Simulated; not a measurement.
One group Y is varied and pulled off as a radical: football cage [(HSn)11(YSn)O14(OH)6]2+, six-coordinate site. Isolated molecules, 0 K electronic values unless said otherwise. Each species was relaxed from one start; no search for lower structures was made at this level. In the def2 sets, heavy atoms carry core potentials. Strings in code marks are SMILES.

These are the program with PBE-D3(BJ)/def2-SVP values and carry that method's errors.

```tsv
species	HOMO–LUMO gap (eV)	LUMO (eV)
group removed as a radical (football cage [(HSn)11(Sn)O14(OH)6]2+, six-coordinate site, radical)	–	–
Y = isopropyl	3.10	___
Y = n-butyl	3.18	-8.18
Y = vinyl (football cage [(HSn)11(vinylSn)O14(OH)6]2+, six-coordinate site)	3.47	-8.25
Y = allyl (football cage [(HSn)11(allylSn)O14(OH)6]2+, six-coordinate site)	___	-8.23
Y = trifluoromethyl (football cage [(HSn)11(trifluoromethylSn)O14(OH)6]2+, six-coordinate site)	3.48	-8.40
```

Problem. What belongs in the gaps?

Solution. 
- Y = isopropyl, LUMO (eV): -8.19
- Y = allyl (football cage [(HSn)11(allylSn)O14(OH)6]2+, six-coordinate site), HOMO–LUMO gap (eV): 2.47
